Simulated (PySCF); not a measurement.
CH$_{4}$F$_{2}$O$_{2}$Si, singlet, geometry from GFN2-xTB.

PySCF was given this input:
```python
from pyscf import gto, scf, dft, solvent

mol = gto.M(
    atom='''
C    -2.18619586   -0.81119345    0.31827977
O    -1.22506704    0.19565229    0.12834127
Si    0.35272711    0.13461466   -0.03637448
O     1.06846503   -0.79930831    1.05421081
F     0.82156457    1.64830747    0.04849135
F     0.81683687   -0.32382187   -1.49682571
H    -1.91666339   -1.44593457    1.16298443
H    -2.27518101   -1.42675414   -0.57847466
H    -3.13705377   -0.31763881    0.51820291
H     2.01509671   -0.91823935    1.07144382
''',
    basis='6-31g',
    verbose=4,
)

mf = dft.RKS(mol)
mf.xc = 'b3lyp'
mf = mf.PCM()
mf.with_solvent.method = 'IEF-PCM'
mf.with_solvent.eps = 32.613
mf.with_solvent.vdw_scale = 1.1
mf.kernel()
mf.analyze()
```

Q: What does this run give for the number of basis functions, dipole moment, HOMO energy, HOMO-LUMO gap, total energy?

A: 
```json
{
 "number_of_basis_functions": "66",
 "dipole_moment": "3.46 D",
 "HOMO energy": "-8.61 eV",
 "HOMO-LUMO gap": "9.05 eV",
 "total_energy": "-680.1634 Eh"
}
```

Q: Roughly what does it cost on one core?

A: around 14 core-seconds (rough).
